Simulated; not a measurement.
Family: hydrosilsesquioxane cages (HSiO1.5)n. Isolated molecules, 0 K electronic values unless said otherwise. Each species was relaxed from one start; no search for lower structures was made at this level. All members: neutral, multiplicity 1. Level: PBE0-D3(BJ)/def2-SVP // PBE-D3(BJ)/def2-SVP.  The ionisation energy is E(N − 1 electrons) − E(N electrons) at the parent's geometry.

```json
[
 {"species": "(HSiO1.5)12 cage, 6-membered prism", "n (atoms other than H)": "30", "n^(−1/2)": "0.1826", "vertical ionisation energy (Delta-SCF) (eV)": "10.20"},
 {"species": "(HSiO1.5)10 cage, 5-membered prism", "n (atoms other than H)": "25", "n^(−1/2)": "0.2000", "vertical ionisation energy (Delta-SCF) (eV)": "10.33"},
 {"species": "(HSiO1.5)8 cage, 4-membered prism", "n (atoms other than H)": "20", "n^(−1/2)": "0.2236", "vertical ionisation energy (Delta-SCF) (eV)": "10.36"},
 {"species": "(HSiO1.5)6 cage, 3-membered prism", "n (atoms other than H)": "15", "n^(−1/2)": "0.2582", "vertical ionisation energy (Delta-SCF) (eV)": "withheld"},
 {"species": "(HSiO1.5)4 cage, tetrahedron", "n (atoms other than H)": "10", "n^(−1/2)": "0.3162", "vertical ionisation energy (Delta-SCF) (eV)": "11.37"}
]
```

Question: Fit vertical ionisation energy (Delta-SCF) = a + b·x to the 4 complete rows by least squares, with x = n^(−1/2). Give a, b and the rms residual, and predict the withheld value.

Answer: Means of the 4 rows: x̄ = 0.2306, ȳ = 10.565 eV. Σ(x − x̄)² = 0.010617 and Σ(x − x̄)(y − ȳ) = 0.095054, so b = 8.953 and a = ȳ − b·x̄ = 8.500 eV. The rms residual is 0.083 eV. At x = 0.2582 the line gives 10.81 eV. The run for (HSiO1.5)6 cage, 3-membered prism gave 11.09 eV, so the line is off by 0.28 eV, more than twice the rms residual.

Codes: unnamed code.
